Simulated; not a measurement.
Reactions of C2H3BClFS (`C=C(F)B(S)Cl`).

Gas-phase electronic energies from the program, PBE0-D4/def2-TZVP geometries. CBS: MP2 limit from def2 TZ/QZ plus the TZ coupled-cluster correction, frozen cores. This one scheme is used for every species. DFT in def2-TZVPP. For Br outer-core shells are correlated without core-valence functions, which leaves a few kJ/mol of doubt a bond. Scalar relativity is left out up to krypton. Each species was taken in one conformer, which may not be the lowest.

```tsv
reaction	r2SCAN-D4 (kJ/mol)	CCSD/CBS(def2) (kJ/mol)	ωB97M-V (kJ/mol)	HF/CBS(def2) (kJ/mol)
`C=C(F)B(S)Cl` + HBr → `SB(Cl)Br` + `C=CF`	-51	-55	-51	-56
`C=C(F)B(S)Cl` + NH₃ → `NB(S)Cl` + `C=CF`	-90	-95	-94	-111
`C=C(F)B(S)Cl` + H₂O → `OB(S)Cl` + `C=CF`	-109	-108	-112	-131
`C=C(F)B(S)Cl` + CH₃SH → `C=C(F)SC` + `SBCl`	38	43	41	44
`C=C(F)B(S)Cl` + `C=N` → `C=NC(=C)F` + `SBCl`	16	26	25	15
```

Q: Give the CCSD(T)/CBS values in the same order. (Estimate.)

A: the program gave: -54, -90, -104, 42, 26 kJ/mol.

Largest T1 diagnostic: 0.013, for `C=C(F)B(S)Cl`.

Wall-clock times of runs on species here: PBE0-D4/def2-TZVP vibrational analysis (12 runs), 0.8 s to 3.1 min each. They ran on 2 to 4 threads of various AMD EPYC and Intel Xeon processors (where recorded). Some shared hosts; development build.
